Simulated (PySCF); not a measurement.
**One change to the structure, seen by NMR**

Starting compound: SMILES C/C(C=O)=N/[SiH2]O[SiH3], C$_{3}$H$_{9}$NO$_{2}$Si$_{2}$.

$^{1}$H NMR (500 MHz, computed): δ 9.60 (s, 1H), 5.44 (s, 2H), 5.19 (s, 3H), 2.37 (s, 3H). $^{13}$C{$^{1}$H} NMR (computed): δ 193.8 (CH), 181.3 (C), 27.2 (CH3).

Calculated, not measured (PySCF 2.14): NMR shieldings at PBE0/pcSseg-1/GIAO, structure optimised with GFN2-xTB. Non-relativistic, a single conformation, averaged over atoms made equivalent by symmetry, fast rotation or ring inversion, no solvent model.

δ = σ(ref) − σ, references computed at the same level: $^{1}$H (31.72 ppm) and $^{13}$C (186.93 ppm) vs TMS. Where no couplings were computed, multiplicities follow the n + 1 count of equivalent neighbours, and m marks all less simple cases (inequivalent or close neighbours, rings, F or P nearby). Shifts are as computed. Against solution values, carbons near 30 ppm lie about +3 ppm off and those near 130 ppm about +5 ppm. Of 1309 compounds with measured shifts, 239 miss one by over three times the rms of a fit or turn the order of signals round; such compounds aren't used in these exercises. OH and NH positions are gas-phase values without hydrogen bonding to other molecules.

Product 1. $^{1}$H NMR (500 MHz, computed): δ 9.26 (s, 1H), 5.24 (s, 3H), 4.90 (s, 1H), 2.69 (s, 3H), 2.01 (br s, 1H). $^{13}$C{$^{1}$H} NMR (computed): δ 188.8 (CH), 175.3 (C), 30.5 (CH3).

Product 2. $^{1}$H NMR (500 MHz, computed): δ 10.43 (s, 1H), 5.58 (s, 2H), 4.84 (s, 3H), 2.13 (s, 3H). $^{13}$C{$^{1}$H} NMR (computed): δ 202.9 (CH), 171.4 (C), 85.0 (CH2), 23.2 (CH3).

Product 3. $^{1}$H NMR (500 MHz, computed): δ 9.26 (s, 1H), 5.00 (s, 2H), 4.06 (s, 3H), 2.65 (s, 3H). $^{13}$C{$^{1}$H} NMR (computed): δ 187.1 (CH), 173.6 (C), 52.1 (CH3), 29.5 (CH3).

Product 4. $^{1}$H NMR (500 MHz, computed): δ 5.44 (s, 1H), 5.22 (s, 3H), 2.56 (s, 3H). $^{13}$C{$^{1}$H} NMR (computed): δ 216.8 (C), 210.1 (C), 19.7 (CH3).

Each product comes from one edit: Si replaced by C (`C/C(C=O)=N/CO[SiH3]`); H on Si replaced by OH (`C/C(C=O)=N/[Si@H](O)O[SiH3]`); ring closed by a new Si-C bond (`CC1=N[Si@@H](O[SiH3])C1=O`); Si replaced by C (`CO[SiH2]/N=C(/C)C=O`). Which is which?

## Answers


- Product 1: H on Si replaced by OH, C/C(C=O)=N/[Si@H](O)O[SiH3]. δC 30.5: methyl carbon; aliphatic region, no heteroatom directly attached. δH 9.26: hydrogen on an aldehyde carbonyl carbon; deshielded by the polar, anisotropic C=O bond.
- Product 2: Si replaced by C, C/C(C=O)=N/CO[SiH3]. δC 85.0: sp3 CH2 bonded to N and O; 2 electronegative neighbours deshield it. δH 10.43: hydrogen on an aldehyde carbonyl carbon; deshielded by the polar, anisotropic C=O bond.
- Product 3: Si replaced by C, CO[SiH2]/N=C(/C)C=O. δC 52.1: methyl carbon bonded to O; pulled downfield by the heteroatom. δH 9.26: hydrogen on an aldehyde carbonyl carbon; the formyl region, downfield of aromatic protons.
- Product 4: ring closed by a new Si-C bond, CC1=N[Si@@H](O[SiH3])C1=O. δC 19.7: methyl carbon; saturated and bonded to C and H only. δH 5.44: hydrogen on a silicon bonded to C, N, O, in a 4-membered ring.

Time and hardware: 5 timed runs behind this (PBE0/pcSseg-1 NMR shielding; inputs of 15 to 18 atoms) took 37 to 84 s of wall time each (median 73 s), on one thread of Arm Neoverse N1 or Arm Neoverse V2. The hosts were shared with other jobs.
